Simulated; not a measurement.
Geometry (Å), basis def2-TZVPD:
```xyz
6

O     -1.26086    -0.78307    -0.05684
B     -0.17651    -0.10962    -0.00796
O     -0.11286     1.35319     0.00032
O      1.16142    -0.70197     0.04695
H      0.74461     1.66253     0.30458
H      1.83636    -0.05958    -0.18823
```

Output of a run of the program:

```
WARN dft: RAYON_NUM_THREADS=1 ignored (pool sized by the plan → 1); use --threads N
Functional definition: B2GP-PLYP
integrals: 0.23 GiB planned
1136 factors; integrals over basis functions are off by at most 1.5e-3 eV
mean field: 0.74 GiB planned
mean field evaluation 1: about -6838.9912 eV, gradient 4.3e1 eV
mean field evaluation 2: about -6838.9915 eV, gradient 4.3e1 eV
mean field evaluation 4: about -6842.4235 eV, gradient 5.1e0 eV
mean field evaluation 8: about -6842.4734 eV, gradient 3.7e-1 eV
mean field evaluation 16: about -6842.4739 eV, gradient 1.4e-5 eV
mean field -6842.47393253 eV, -251.4562790249 hartree, gradient 3.3e-6 eV, S^2 0.000000; 0 other end points of the search recorded, 0 dependent functions left out
4 core orbitals not correlated
reference -6842.47404814 eV, -251.4562832737 hartree; 12, 12 occupied and 159, 159 virtual orbitals, 1136 factors
second order -26.03840343 eV of doubles, -0.00000000 eV of singles
Total energy: -6851.84787338 eV, -251.8007649973 hartree
```

Write an input that produces this run.

Several could match; the one computed here: 
Input:
```yaml
crystal:
  periodic: [false, false, false]
  atoms:
    - {symbol: O, position_ang: [-1.26086241, -0.78307349, -0.05683635]}
    - {symbol: B, position_ang: [-0.17650904, -0.10962302, -0.00795656]}
    - {symbol: O, position_ang: [-0.11286221, 1.35319323, 0.00031994]}
    - {symbol: O, position_ang: [1.16142137, -0.70197318, 0.04694635]}
    - {symbol: H, position_ang: [0.74460991, 1.66252637, 0.30457658]}
    - {symbol: H, position_ang: [1.83636129, -0.05958372, -0.18823320]}
basis:
  gaussian:
    orbitals: def2-TZVPD
hamiltonian:
  xc: {name: B2GP-PLYP}
total_charge: -1
magnetization: {spin_polarized: false}
correlation: {electrons: outside_noble_gas}
```
